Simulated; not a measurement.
**Relaxing a trial structure of C3H9AlOSi**

The starting geometry of this gas-phase singlet was optimised with GFN2-xTB.

```xyz
15

C     1.7534   -1.7966   -0.8503
C    -1.1946    1.8414   -3.0336
C    -1.0787    1.2712   -1.8472
Al    1.5518    0.1944   -0.8504
O     0.0720    0.7755   -1.3608
Si    3.0688    1.9817   -0.2479
H     1.5652   -2.2075   -1.8508
H     1.0180   -2.2742   -0.1900
H     2.7396   -2.1539   -0.5393
H     2.8780    3.2045   -1.0610
H     4.5037    1.6592   -0.3975
H     2.9615    2.4553    1.1497
H    -0.3455    1.9372   -3.6895
H    -2.1373    2.2237   -3.3757
H    -1.9264    1.1675   -1.1758
```

Predict what becomes of its bonds when it is optimised with PBE0-D3(BJ)/def2-SVP.

It keeps its bonds.

The energy falls by 0.21 eV over 53 steps:

| step | E − E(last) (eV) |
| --- | --- |
| 1 | 0.207 |
| 7 | 0.076 |
| 13 | 0.041 |
| 18 | 0.026 |
| 24 | 0.017 |
| 30 | 0.004 |
| 36 | 0.002 |
| 41 | 0.001 |
| 47 | 0.000 |
| 53 | 0.000 |

Final geometry (Å):

```yaml
atoms:
  - { symbol: C, position_ang: [1.9257, -1.9312, -0.8393] }
  - { symbol: C, position_ang: [-0.7812, 2.2005, -2.4337] }
  - { symbol: C, position_ang: [-1.1056, 1.2144, -1.5900] }
  - { symbol: Al, position_ang: [1.3399, -0.0840, -0.9869] }
  - { symbol: O, position_ang: [-0.3475, 0.1540, -1.2859] }
  - { symbol: Si, position_ang: [2.6798, 1.9594, -0.7945] }
  - { symbol: H, position_ang: [2.6036, -2.1923, -1.6703] }
  - { symbol: H, position_ang: [1.0756, -2.6307, -0.8636] }
  - { symbol: H, position_ang: [2.4909, -2.1028, 0.0920] }
  - { symbol: H, position_ang: [3.0073, 2.5146, -2.1491] }
  - { symbol: H, position_ang: [3.9837, 1.7101, -0.0974] }
  - { symbol: H, position_ang: [1.9484, 3.0234, -0.0358] }
  - { symbol: H, position_ang: [0.1700, 2.2125, -2.9743] }
  - { symbol: H, position_ang: [-1.4813, 3.0183, -2.6094] }
  - { symbol: H, position_ang: [-2.0799, 1.2132, -1.0820] }
```

No frequencies were run, so the end isn't proven a minimum. Run with an electronic-structure code, 2.4 min on 2 threads of Intel(R) Xeon(R) 6975P-C (Granite Rapids), on a shared host.
